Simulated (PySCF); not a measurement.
**Nuclear repulsion and electron count by hand**

System: HCl3Si (SMILES Cl[SiH](Cl)Cl), singlet, geometry from GFN2-xTB. Level: MP2/STO-3G (PySCF). Sums are taken with unrounded values, so a last digit can differ.

Coordinates (Å):

```
atom         x         y         z
----  --------  --------  --------
Si1    0.02863  -0.01628   0.49107
Cl2   -1.24158  -1.43679  -0.14882
Cl3   -0.64010   1.79232  -0.07685
Cl4    1.85145  -0.33834  -0.29276
H5     0.11303  -0.06425   1.93844
```

Problem. Work out the nuclear repulsion energy and the numbers of alpha and beta electrons.

Solution. In atomic units each pair adds Z_i Z_j / r_ij, with r in bohr (1 bohr = 0.529177 Å).
| pair | r (Å) | r (bohr) | Z_i Z_j | term (Eh) |
|---|---|---|---|---|
| Si1-Cl2 | 2.0102 | 3.7987 | 238 | 62.6536 |
| Si1-Cl3 | 2.0102 | 3.7987 | 238 | 62.6536 |
| Si1-Cl4 | 2.0102 | 3.7987 | 238 | 62.6536 |
| Si1-H5 | 1.4506 | 2.7413 | 14 | 5.1071 |
| Cl2-Cl3 | 3.2854 | 6.2086 | 289 | 46.5484 |
| Cl2-Cl4 | 3.2854 | 6.2086 | 289 | 46.5484 |
| Cl2-H5 | 2.8417 | 5.3701 | 17 | 3.1657 |
| Cl3-Cl4 | 3.2854 | 6.2086 | 289 | 46.5484 |
| Cl3-H5 | 2.8417 | 5.3701 | 17 | 3.1657 |
| Cl4-H5 | 2.8417 | 5.3701 | 17 | 3.1657 |
The sum is 342.2102 Eh; PySCF gives 342.2102 Eh. The atomic numbers add up to 66, so at charge +0 there are 66 electrons; multiplicity 1 means 0 unpaired, so 33 alpha and 33 beta.
